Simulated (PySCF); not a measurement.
# A survey of ¹⁵N NMR shifts

All values are calculated (PySCF 2.14.0 with density-fitted response routines): GFN2-xTB geometry, shielding tensors at PBE0/pcSseg-1 (GIAO). Averaged over atoms made equivalent by symmetry, fast rotation or ring inversion, in vacuum, one conformer, no relativistic terms.

Shieldings were converted by a linear fit to measured shifts: ¹⁵N (scatter 6.3 ppm rms vs CH3NO2, solution or neat liquid). A few per cent of atoms miss by over 2 rms, more outside the fitted compound classes.

Task: Give the ¹⁵N shifts of `CCS(=O)(=O)N(C)S(=O)(=O)F`, `C=C[C@@H]1CNN=C1C(C)C`, `C=Nc1ccsc1`, `C=CCN/N=C(/C)C1CC1`.

Result: 
```csv
compound,environment,δ (ppm)
CCS(=O)(=O)N(C)S(=O)(=O)F,sulfonamide nitrogen,-235.8
[CH2:1]=[CH:2][C@@H:3]1[CH2:4][NH:5][N:6]=[C:7]1[CH:8]([CH3:9])[CH3:10],N6: imine nitrogen,-51.0
[CH2:1]=[CH:2][C@@H:3]1[CH2:4][NH:5][N:6]=[C:7]1[CH:8]([CH3:9])[CH3:10],N5: nitrogen bonded to O or N,-265.0
C=Nc1ccsc1,imine nitrogen,-30.5
[CH2:1]=[CH:2][CH2:3][NH:4]/[N:5]=[C:6](/[CH3:7])[CH:8]1[CH2:9][CH2:10]1,N5: imine nitrogen,-45.6
[CH2:1]=[CH:2][CH2:3][NH:4]/[N:5]=[C:6](/[CH3:7])[CH:8]1[CH2:9][CH2:10]1,N4: nitrogen bonded to O or N,-267.4
```

Time and hardware: 4 timed runs behind this (PBE0/pcSseg-1 NMR shielding; inputs of 12 to 24 atoms) needed 12 s to 2.4 min of wall time each, on one thread of Arm Neoverse V1 or Arm Neoverse V2 (where recorded). Some hosts were shared with other jobs.
